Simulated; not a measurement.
Results at the PBE0-D4/def2-TZVP geometry: HOMO–LUMO gap (B3LYP/def2-TZVPP) 5.82 eV; HOMO energy (PBE0/def2-TZVPP) -7.04 eV; HOMO energy (B3LYP/def2-TZVPP) -6.82 eV.

Each molecule was computed in one conformer, which needn't be the lowest.

Which molecule gave them?
A. `C[CH2][Sn]([CH3])([Br])[N](C)C`
B. `[NH2][Sn]([NH2])([NH2])[Cl]`
C. `C[O][Sn]([Cl])([Cl])[SeH]`
D. `C[NH][SnH]([F])[O]C`

D. The others give `C[O][Sn]([Cl])([Cl])[SeH]`: 4.87, -7.90, -7.64; `[NH2][Sn]([NH2])([NH2])[Cl]`: 6.26, -7.73, -7.47; `C[CH2][Sn]([CH3])([Br])[N](C)C`: 5.32, -6.03, -5.83.

B3LYP here is the variant with VWN-RPA as its local correlation; programs differ in this.

Wall-clock time of a run on species here: PBE0-D4/def2-TZVP vibrational analysis, 2.1 min. It ran on 8 threads of Arm Neoverse V1. Shared host; development build.
